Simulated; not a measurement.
C$_{5}$H$_{11}$N$_{2}$, charge -1, singlet, geometry from GFN2-xTB (a state made from the parent by changing its charge) (a gas-phase anion, which may not be bound at this level); CCSD(T)/STO-3G.

Input for the program:
Input:
```yaml
crystal:
  periodic: [false, false, false]
  atoms:
    - {symbol: C, position_ang: [2.43514295, 0.88469439, 0.24960164]}
    - {symbol: C, position_ang: [1.25202252, -0.05707658, 0.05223862]}
    - {symbol: N, position_ang: [1.59908052, -1.26757258, -0.30472766]}
    - {symbol: N, position_ang: [0.09127460, 0.52595407, 0.28490719]}
    - {symbol: C, position_ang: [-1.10958479, -0.23665400, 0.14122902]}
    - {symbol: C, position_ang: [-2.20885540, 0.42007346, 0.98949263]}
    - {symbol: C, position_ang: [-1.58345379, -0.30932002, -1.32776609]}
    - {symbol: H, position_ang: [2.45538335, 1.25168778, 1.27588481]}
    - {symbol: H, position_ang: [3.36009280, 0.35321257, 0.03469764]}
    - {symbol: H, position_ang: [2.34458646, 1.74425018, -0.41447242]}
    - {symbol: H, position_ang: [0.78004090, -1.87455714, -0.42006049]}
    - {symbol: H, position_ang: [-1.00531338, -1.29150821, 0.49975368]}
    - {symbol: H, position_ang: [-2.35369294, 1.44633356, 0.65881731]}
    - {symbol: H, position_ang: [-1.90553040, 0.43844084, 2.03408503]}
    - {symbol: H, position_ang: [-3.15238990, -0.12281531, 0.90124306]}
    - {symbol: H, position_ang: [-2.50955621, -0.88225716, -1.42190283]}
    - {symbol: H, position_ang: [-1.74677290, 0.69874870, -1.70597817]}
    - {symbol: H, position_ang: [-0.81096246, -0.78050967, -1.93209930]}
basis:
  gaussian:
    orbitals: STO-3G
total_charge: -1
magnetization: {spin_polarized: false}
correlation: {method: ccsd_t}
```

What does the program print? Leave out banner, timings and long lists.


```
Functional definition: HF
650 factors; integrals over basis functions are off by at most 4.0e-5 eV
mean field evaluation 1: about -8178.8351 eV, gradient 3.4e1 eV
mean field evaluation 2: about -8179.3019 eV, gradient 3.4e1 eV
mean field evaluation 4: about -8183.0033 eV, gradient 2.2e0 eV
mean field evaluation 8: about -8183.0239 eV, gradient 3.7e-5 eV
mean field evaluation 16: about -8182.5330 eV, gradient 2.2e0 eV
mean field -8183.01993142 eV, -300.7204358296 hartree, gradient 2.9e-6 eV, S^2 0.000000; 0 other end points of the search recorded, 0 dependent functions left out
7 core orbitals not correlated
reference -8183.01993142 eV, -300.7204358296 hartree; 21, 21 occupied and 18, 18 virtual orbitals, 650 factors
second order -9.91490184 eV of doubles, -0.00000000 eV of singles
cycle   1  -11.47651926 eV  change    -1.6e0 eV  update   1.1e-1
cycle   2  -12.23228921 eV  change   -7.6e-1 eV  update   3.9e-2
cycle   3  -12.39595160 eV  change   -1.6e-1 eV  update   1.4e-2
cycle   4  -12.40629475 eV  change   -1.0e-2 eV  update   3.5e-3
cycle   5  -12.40410034 eV  change    2.2e-3 eV  update   9.2e-4
cycle   6  -12.40332085 eV  change    7.8e-4 eV  update   3.0e-4
cycle   7  -12.40317982 eV  change    1.4e-4 eV  update   1.0e-4
cycle   8  -12.40314068 eV  change    3.9e-5 eV  update   3.7e-5
perturbative correction -0.25468292 eV, -0.0093594247 hartree
Total energy: -8195.67775502 eV, -301.1856022670 hartree
```
